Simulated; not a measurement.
Charge is removed step by step from the 7s1/2 level of Cm+, starting from [Rn] 5f7 7s2. Method: Dirac Kohn-Sham, PBEsol, spin-unpolarised, spherical densities, finite nucleus; open shells fill j = l - 1/2 first; Fermi nuclear charge, rms radius 5.8153 fm; computed with a radial shooting solver on a logarithmic mesh with Libxc functionals. At the starting occupation the eigenvalue is -10.524 eV. Estimate the energy to remove one whole electron from this level, the eigenvalue at the end, and how far E(n) bends from a straight line.

Answer. Delta-SCF 13.538 eV; final eigenvalue -16.609 eV; the deviation from the straight line is -0.761 eV at 0.5 electron removed, the largest on the grid computed. Slater's transition state (half an electron removed) gives 13.524 eV. Integrating minus the eigenvalue over the occupation (Janak's theorem) gives 13.538 eV. The mean slope of the eigenvalue, de/dn, is 6.08 eV per electron.

Run times: 5 timed runs behind this needed 0.19 to 0.2 s of wall time each (median 0.19 s), on one thread (processor not recorded).
